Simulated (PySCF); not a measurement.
Work out the structure from these simulated measurements.

Formula: C5H7O3PSi.

* Dipole: 1.82 D [CAM-B3LYP/def2-SVPD]
* Rotational structure: rotational constants A, B, C: 2.153, 0.550, 0.442 GHz [PBE0-D3(BJ)/def2-SVP]
* Polarisability: 123.7 au [CAM-B3LYP/def2-SVPD]
* UV, first state: lowest singlet excitation: 4.68 eV (265 nm, f = 0.270) [TDDFT CAM-B3LYP/def2-SVPD]
* 1H NMR: chemical shifts (computed TMS as zero) by class: 7.71 (1 H), 4.34 (3 H), 3.80 (3 H) ppm [GIAO HF/pcSseg-1]
* 13C NMR: chemical shifts (computed TMS as zero) by class: 202.8 (1 C), 174.4 (1 C), 166.3 (1 C), 147.4 (1 C), 49.0 (1 C) ppm [GIAO HF/pcSseg-1]
* NMR, other nuclei: isotropic shieldings of nuclei other than C and H, by class: -71 (1 O), -20 (1 O), 200 (1 O), 462 (1 Si), 163 (1 P) ppm [GIAO HF/pcSseg-1]
* Triplet: lowest triplet excitation (Tamm–Dancoff): 2.82 eV [TDA CAM-B3LYP/def2-SVPD]
* Valence photoelectron: vertical ionisation energy: 9.03 eV [ΔSCF CAM-B3LYP/def2-SVPD]

Gas-phase values; electronic properties from PySCF, density fitting. Levels stand in brackets. The structure is a single PBE0-D3(BJ)/def2-SVP conformer in the gas phase; no vibrational or solvent corrections. Each NMR value is the plain mean over a class of atoms that symmetry, rotation or inversion makes alike.

**Question.** What is the compound? Reason from the data.

**Answer.** Numbering: `[CH3:1][O:2][C:3](=[O:4])[c:5]1[o:6][c:7]([SiH3:8])[cH:9][p:10]1`. 5 carbons fall into 5 classes; from least to most shielded: substituted aromatic carbon [C5] (202.8 ppm), substituted aromatic carbon [C7] (174.4 ppm), ester carbonyl carbon [C3] (166.3 ppm), aromatic CH carbon [C9] (147.4 ppm), methoxy carbon [C1] (49.0 ppm). Hydrogen classes from least to most shielded: 1 H on an aromatic CH carbon, C9 (7.71 ppm), 3 H on an SiH3 silicon, Si8 (4.34 ppm), 3 H on a methoxy carbon, C1 (3.80 ppm). The other shieldings belong to: -71 ppm, ester carbonyl oxygen [O4]; -20 ppm, furan-type oxygen [O6]; 200 ppm, ester single-bonded oxygen [O2]; 462 ppm, SiH3 silicon [Si8]; 163 ppm, phosphorus bonded to 2 C [P10]. S1 is mainly HOMO→LUMO (weight 0.96); the largest Löwdin shares of the orbital it empties are 0.31 on a substituted aromatic carbon, 0.22 on the phosphorus bonded to 2 C, 0.15 on a substituted aromatic carbon and 0.08 on the furan-type oxygen, of the orbital it fills 0.27 on the phosphorus bonded to 2 C, 0.18 on a substituted aromatic carbon, 0.11 on the ester carbonyl carbon and 0.11 on the furan-type oxygen. By its constants the optimised geometry is an asymmetric top. Structure: `COC(=O)c1oc([SiH3])cp1`. The assignments are read from this structure; whether some other isomer fits the data as well wasn't checked.

Shape of the structure used: `[CH3:1][O:2][C:3](=[O:4])[c:5]1[o:6][c:7]([SiH3:8])[cH:9][p:10]1`: C1–O2–C3–O4 1°, O2–C3–C5–O6 -179°.

Wall times with 17 atoms in the input: HF/pcSseg-1 NMR shielding, 21 s; PBE0-D3(BJ)/def2-SVP geometry optimisation, 4 min; TDDFT CAM-B3LYP/def2-SVPD, 5.1 min. They ran on one thread of AMD EPYC 7R43. The times give a sense of scale, and aren't a controlled comparison. The hosts were shared with other jobs.
